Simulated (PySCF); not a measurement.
Several molecules and their computed UV-vis stick spectra, shuffled. Theory: PySCF 2.14.0, density-fitted response routines, TDDFT B3LYP/def2-SVPD, vertical, gas phase, core orbitals frozen in the response. Geometries: PBE0-D3(BJ)/def2-SVP; one conformer of each isolated species. Triplets are in the Tamm–Dancoff approximation. Atoms past krypton carry core potentials; spin–orbit coupling is left out.

A. Cu(AsH3)(vinyl) (`C=[CH][Cu]<-[AsH3]`)
B. `C1CC1C=C` (ethenylcyclopropane)
C. `[N]([GeH2][CH3])(C)CC` (GeH2Me(NMeEt))
D. Ta(NMe)(OSiH3)3 (`C[N]=[Ta]([O][SiH3])([O][SiH3])[O][SiH3]`)
E. `C(NC(=O)C)(C)(C)C` (N-tert-butylacetamide)

Lowest singlet levels (six at most, fewer where fewer were computed) with oscillator strengths:

1. 245 nm (f 0.000); 238 nm (f 0.000); 238 nm (f 0.001); 235 nm (f 0.009); 235 nm (f 0.010); 232 nm (f 0.018); T1 4.66 eV
2. 238 nm (f 0.020); 225 nm (f 0.009); 216 nm (f 0.027); 207 nm (f 0.002); 196 nm (f 0.015); 192 nm (f 0.041); T1 5.14 eV
3. 223 nm (f 0.001); 200 nm (f 0.018); 197 nm (f 0.010); 180 nm (f 0.117); 174 nm (f 0.046); 171 nm (f 0.004); T1 5.09 eV
4. 187 nm (f 0.228); 183 nm (f 0.031); 176 nm (f 0.014); 173 nm (f 0.067); 170 nm (f 0.015); 167 nm (f 0.008); T1 4.32 eV
5. 325 nm (f 0.019); 323 nm (f 0.017); 296 nm (f 0.009); 293 nm (f 0.000); 276 nm (f 0.144); 273 nm (f 0.003); T1 3.49 eV

Problem. Match each spectrum to its molecule.

Solution. 1 = D, 2 = C, 3 = E, 4 = B, 5 = A.
- A: S1 at 3.82 eV, HOMO→LUMO (98%); for S1 the Löwdin share of copper is 37% in HOMO and 24% in LUMO; HOMO -5.78 and LUMO -1.09 eV.
- B: S1 at 6.62 eV, HOMO→LUMO (75%), HOMO-1→LUMO (8%); Löwdin shares by element: HOMO carbon 83% or more (atoms not listed hold the other 17%); LUMO carbon 72% or more, hydrogen 6% or more (atoms not listed hold the other 22%); HOMO -6.92 and LUMO -0.01 eV.
- C: S1 at 5.21 eV, HOMO→LUMO (92%); Löwdin shares by element: HOMO nitrogen 55%, carbon 16% or more, germanium 7% (atoms not listed hold the other 22%); LUMO germanium 30%, carbon 20% or more, hydrogen 6% or more (atoms not listed hold the other 44%); HOMO -5.79 and LUMO 0.27 eV.
- D: S1 at 5.06 eV, HOMO-1/HOMO→LUMO+1 (≥56%), HOMO-1/HOMO→LUMO+2 (≥35%); for S1 the Löwdin share of tantalum is 18% in HOMO and 57% in LUMO+1; HOMO -6.88 and LUMO -0.75 eV.
- E: S1 at 5.55 eV, HOMO→LUMO+1 (97%); S1 has the pattern of n→π* at C=O; HOMO -6.93 and LUMO 0.06 eV.

A slash joins orbitals within 0.01 eV of each other, whose weights are summed (≥ marks a lower bound).

Cost: 5 timed runs behind this (TDDFT B3LYP/def2-SVPD; inputs of 10 to 21 atoms) took 44 s to 5.1 min of wall time each (median 2.2 min), on one thread of AMD EPYC or Arm Neoverse V2 (where recorded). Some hosts were shared, so the times are rough.
